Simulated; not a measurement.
Input (B3LYP-D3(BJ)/def2-TZVP):

Input:
```yaml
crystal:
  periodic: [false, false, false]
  atoms:
    - {symbol: N, position_ang: [1.15922014, -0.50182738, -0.15689327]}
    - {symbol: Si, position_ang: [-0.34590592, 0.14842281, 0.16754046]}
    - {symbol: H, position_ang: [1.53848166, -0.69262235, -1.06987433]}
    - {symbol: H, position_ang: [-1.00366599, -0.82602344, 1.05899013]}
    - {symbol: H, position_ang: [-1.23643911, 0.49581436, -0.94716760]}
    - {symbol: H, position_ang: [-0.08253373, 1.33809021, 0.99946854]}
basis:
  gaussian:
    orbitals: def2-TZVP
hamiltonian:
  xc: b3lyp
  dispersion: d3bj
magnetization: {spin_polarized: true, initial_magnetization: 1}
relax: {f_tol: 0.002, max_steps: 150}
```

End of the output:

```
integrals: 0.02 GiB planned
592 factors; their error is unknown
mean field: 0.27 GiB planned
mean field -9432.69739432 eV, -346.6452355293 hartree, gradient 1.2e-5 eV, S^2 0.753723; 0 other end points of the search recorded, 0 dependent functions left out
the calculation of the forces begins
reference -9432.69761021 eV, -346.6452434632 hartree; 13, 12 occupied and 79, 80 virtual orbitals, 592 factors
relax step  27: F+E_penalty+E_count = -9432.84006444 eV  Δ(F+E_penalty+E_count) = -4.830e-7 eV  max|allowed force component| = 3.870e-3 eV/Å  Δτ_max = 0.0011 Å  (30 SCF iters, accepted)
these checks for a lower state are left out or cut short: starts, cluster_reference, orbital_swaps, neighbouring_geometries, increment
integrals: 0.02 GiB planned
592 factors; their error is unknown
mean field: 0.27 GiB planned
mean field -9432.69739407 eV, -346.6452355201 hartree, gradient 1.6e-5 eV, S^2 0.753723; 0 other end points of the search recorded, 0 dependent functions left out
the calculation of the forces begins
reference -9432.69760997 eV, -346.6452434541 hartree; 13, 12 occupied and 79, 80 virtual orbitals, 592 factors
relax step  28: F+E_penalty+E_count = -9432.84006500 eV  Δ(F+E_penalty+E_count) = -5.589e-7 eV  max|allowed force component| = 1.120e-3 eV/Å  Δτ_max = 0.0007 Å  (27 SCF iters, accepted)
integrals: 0.02 GiB planned
592 factors; their error is unknown
mean field: 0.27 GiB planned
mean field evaluation 224: about -9432.6726 eV, gradient 2.9e-2 eV
mean field -9432.69739407 eV, -346.6452355201 hartree, gradient 1.6e-5 eV, S^2 0.753723; 3 other end points of the search recorded, 0 dependent functions left out
the calculation of the forces begins
reference -9432.69760997 eV, -346.6452434541 hartree; 13, 12 occupied and 79, 80 virtual orbitals, 592 factors
Total energy: -9432.84028089 eV, -346.6504865140 hartree
Atom 0 at     1.313884    -0.269525    -0.261869 Å, force     0.000872     0.000668     0.000511 eV/Å
Atom 1 at    -0.304659     0.212346     0.213983 Å, force    -0.000569    -0.001120    -0.001051 eV/Å
Atom 2 at     1.318171    -0.992119    -0.986402 Å, force    -0.000462     0.000067     0.000191 eV/Å
Atom 3 at    -0.933584    -0.919997     0.945385 Å, force    -0.000218     0.000256    -0.000155 eV/Å
Atom 4 at    -1.148979     0.544500    -0.963705 Å, force    -0.000316    -0.000053     0.000331 eV/Å
Atom 5 at    -0.215676     1.386648     1.104672 Å, force     0.000693     0.000181     0.000173 eV/Å
Dipole moment:    -0.211328    -0.143713    -0.151229 e Å
```

It need not be the lowest isomer of its formula.
